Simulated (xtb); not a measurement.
xtb input (GFN-FF):

```bash
xtb mol.xyz --gfnff --opt tight --chrg 1 --uhf 0
```
mol.xyz:
```
3

Sb     0.73895523     0.42056291     0.25356927
Br    -0.88858656     1.06228439    -1.43424961
Br    -0.18817678    -1.67510462     1.06476296
```

Output:

```
-----------------------------------------------------------
     |                   =====================                   |
     |                           x T B                           |
     |                   =====================                   |
     |                         S. Grimme                         |
     |          Mulliken Center for Theoretical Chemistry        |
     |                    University of Bonn                     |
      -----------------------------------------------------------

   xtb is free software: you can redistribute it and/or modify it under
   the terms of the GNU Lesser General Public License as published by
   the Free Software Foundation, either version 3 of the License, or
   (at your option) any later version.

   xtb is distributed in the hope that it will be useful,
   but WITHOUT ANY WARRANTY; without even the implied warranty of
   MERCHANTABILITY or FITNESS FOR A PARTICULAR PURPOSE.  See the
   GNU Lesser General Public License for more details.

   Cite this work as:
   * C. Bannwarth, E. Caldeweyher, S. Ehlert, A. Hansen, P. Pracht,
     J. Seibert, S. Spicher, S. Grimme, WIREs Comput. Mol. Sci., 2020, 11,
     e01493. DOI: 10.1002/wcms.1493

   for GFN2-xTB:
   * C. Bannwarth, S. Ehlert and S. Grimme., J. Chem. Theory Comput., 2019,
     15, 1652-1671. DOI: 10.1021/acs.jctc.8b01176
   for GFN1-xTB:
   * S. Grimme, C. Bannwarth, P. Shushkov, J. Chem. Theory Comput., 2017,
     13, 1989-2009. DOI: 10.1021/acs.jctc.7b00118
   for GFN0-xTB:
   * P. Pracht, E. Caldeweyher, S. Ehlert, S. Grimme, ChemRxiv, 2019, preprint.
     DOI: 10.26434/chemrxiv.8326202.v1
   for GFN-FF:
   * S. Spicher and S. Grimme, Angew. Chem. Int. Ed., 2020, 59, 15665-15673.
     DOI: 10.1002/anie.202004239

   for ALPB and GBSA implicit solvation:
   * S. Ehlert, M. Stahn, S. Spicher, S. Grimme, J. Chem. Theory Comput.,
     2021, 17, 4250-4261. DOI: 10.1021/acs.jctc.1c00471

   for ddCOSMO and CPCM-X implicit solvation:
   * M. Stahn, S. Ehlert, S. Grimme, J. Phys. Chem. A,
     2023, XX, XXXX-XXXX. DOI: 10.1021/acs.jpca.3c04382

   for DFT-D4:
   * E. Caldeweyher, C. Bannwarth and S. Grimme, J. Chem. Phys., 2017,
     147, 034112. DOI: 10.1063/1.4993215
   * E. Caldeweyher, S. Ehlert, A. Hansen, H. Neugebauer, S. Spicher,
     C. Bannwarth and S. Grimme, J. Chem. Phys., 2019, 150, 154122.
     DOI: 10.1063/1.5090222
   * E. Caldeweyher, J.-M. Mewes, S. Ehlert and S. Grimme, Phys. Chem. Chem. Phys.
     2020, 22, 8499-8512. DOI: 10.1039/D0CP00502A

   for sTDA-xTB:
   * S. Grimme and C. Bannwarth, J. Chem. Phys., 2016, 145, 054103.
     DOI: 10.1063/1.4959605

   in the mass-spec context:
   * V. Asgeirsson, C. Bauer and S. Grimme, Chem. Sci., 2017, 8, 4879.
[...]
     iter. time                 ...        0 min,  0.000 sec
 * total energy  :     1.3148635 Eh     change       -0.4768830E-10 Eh
   gradient norm :     0.0000000 Eh/α   predicted    -0.3190643E-10 ( -33.09%)
   displ. norm   :     0.0000004 α      lambda        0.1721948E-08
   maximum displ.:     0.0000004 α      in ANC's #3, #2, #1, ...

   *** GEOMETRY OPTIMIZATION CONVERGED AFTER 7 ITERATIONS ***

------------------------------------------------------------------------
 total energy gain   :        -0.0014308 Eh       -0.8978 kcal/mol
 total RMSD          :         0.0719997 a0        0.0381 Å
 total power (kW/mol):        -0.5366574 (step)-6227.5405 (real)
------------------------------------------------------------------------

 ANCopt (total)                0 d,  0 h,  0 min,  0.001 sec
 optimizer setup                ...        0 min,  0.000 sec (  9.203%)
 model hessian                  ...        0 min,  0.000 sec ( 13.175%)
 ANC generation                 ...        0 min,  0.000 sec (  9.686%)
 coordinate transformation      ...        0 min,  0.000 sec (  2.858%)
 single point calculation       ...        0 min,  0.000 sec ( 16.260%)
 optimization log               ...        0 min,  0.000 sec ( 11.646%)
 hessian update                 ...        0 min,  0.000 sec (  1.835%)
 rational function              ...        0 min,  0.000 sec ( 14.654%)

================
 final structure:
================
3
 xtb: 6.7.1 (edcfbbe)
Sb           0.77545734520996        0.44133738575451        0.26609483931754
Br          -0.91187785941859        1.07159569729338       -1.45849557081891
Br          -0.20138759579137       -1.70519040304789        1.07648335150136

 Bond Distances (Angstroems)
 ---------------------------
Sb1-Br2=2.4937       Sb1-Br3=2.4937       Br2-Sb1=2.4937       Br3-Sb1=2.4937
 Sb Br Rav=2.4937 sigma=0.0000  Rmin=2.4937  Rmax=2.4937     2

 selected bond angles (degree)
 --------------------
Br3-Sb1-Br2=100.21

 selected dihedral angles (degree)
 ---------------------------------

           -------------------------------------------------
          |                Final Singlepoint                |
           -------------------------------------------------
         :::::::::::::::::::::::::::::::::::::::::::::::::::::
         ::                     SUMMARY                     ::
         :::::::::::::::::::::::::::::::::::::::::::::::::::::
         :: total energy               1.314863525692 Eh    ::
         :: gradient norm              0.003675078086 Eh/a0 ::
         ::.................................................::
         :: bond energy               -0.090462748039 Eh    ::
         :: angle energy               0.000739012540 Eh    ::
         :: torsion energy             0.000000000000 Eh    ::
         :: repulsion energy           0.017895895950 Eh    ::
         :: electrostat energy         1.388530306563 Eh    ::
         :: dispersion energy         -0.001838941323 Eh    ::
         :: HB energy                  0.000000000000 Eh    ::
         :: XB energy                  0.000000000000 Eh    ::
         :: bonded atm energy          0.000000000000 Eh    ::
         :: external energy            0.000000000000 Eh    ::
         :: add. restraining           0.000000000000 Eh    ::
         :: total charge               1.000000000000 e     ::
         :::::::::::::::::::::::::::::::::::::::::::::::::::::

           -------------------------------------------------
          |                Property Printout                |
           -------------------------------------------------

molecular dipole:
                 x           y           z       tot (Debye)
 q only:       -0.107      -0.061      -0.037       0.328
           -------------------------------------------------
          |                Geometry Summary                 |
           -------------------------------------------------

      molecular mass/u    :      281.5668392
   center of mass at/Å    :        0.0194117       0.0110478       0.0066610
  moments of inertia/u·Å² :        0.1767862E+03   0.5849521E+03   0.7617383E+03
rotational constants/cm⁻¹ :        0.9535603E-01   0.2881883E-01   0.2213048E-01

 * 2 selected distances

     #   Z          #   Z                                           value/Å
     1  51 Sb       2  35 Br                                      2.4936998 (max)
     1  51 Sb       3  35 Br                                      2.4936997 (min)

 * 1 distinct bonds (by element types)

   Z      Z             #   av. dist./Å        max./Å        min./Å
  35 Br  51 Sb          2     2.4936998     2.4936998     2.4936997

optimized geometry written to: xtbopt.xyz

           -------------------------------------------------
          | TOTAL ENERGY                1.314863525692 Eh   |
          | GRADIENT NORM               0.003675078086 Eh/α |
           -------------------------------------------------
########################################################################
[WARNING] Runtime exception occurred
-1- gfnff_setup: Could not read topology file.
########################################################################

------------------------------------------------------------------------
------------------------------------------------------------------------
 total:
 SCF:
 ANC optimizer:
Note: The following floating-point exceptions are signalling: IEEE_UNDERFLOW_FLAG IEEE_DENORMAL
normal termination of xtb
```
